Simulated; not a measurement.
Values are calculated unless marked as measured or tabulated.
All-electron atom: Th4+ in [Rn] (the NIST ground configuration). Level of theory: non-relativistic Kohn-Sham, exchange-only LDA, spin-polarised, spherical densities, point nucleus; relativity is left out, which matters for an element this heavy (a radial shooting solver on a logarithmic mesh with Libxc functionals).

Radial electron density D(r) = 4 pi r^2 rho(r):

```
   r/bohr * D(r) (the largest magnitude, 163, reaches the edge; | marks zero)
0.0007491 |*
0.0009991 | *
 0.001343 |  *
 0.001806 |    *
 0.002428 |       *
 0.003239 |            *
 0.004354 |                  *
 0.005854 |                          *
 0.007871 |                                 *
   0.0105 |                                     *
  0.01411 |                                      *
  0.01898 |                                    *
  0.02531 |                                     *
  0.03403 |                                            *
  0.04575 |                                                      *
  0.06151 |                                                     *
  0.08203 |                                               *
   0.1103 |                                                   *
   0.1483 |                                                   *
   0.1994 |                                    *
   0.2659 |                                    *
   0.3575 |                                    *
   0.4806 |                  *
   0.6462 |           *
   0.8619 |         *
    1.159 |    *
    1.558 |  *
    2.078 | *
    2.794 *
    3.756 *
     5.05 *
```

D(r) has 4 maxima, at r = 0.0126, 0.0520, 0.129, 0.312 bohr, and minima at 0.0214, 0.0861, 0.228 bohr, inside which lie 1.90, 11.41, 30.75 electrons.

The calculation behind this took 0.41 s (wall time) on one thread (processor not recorded).
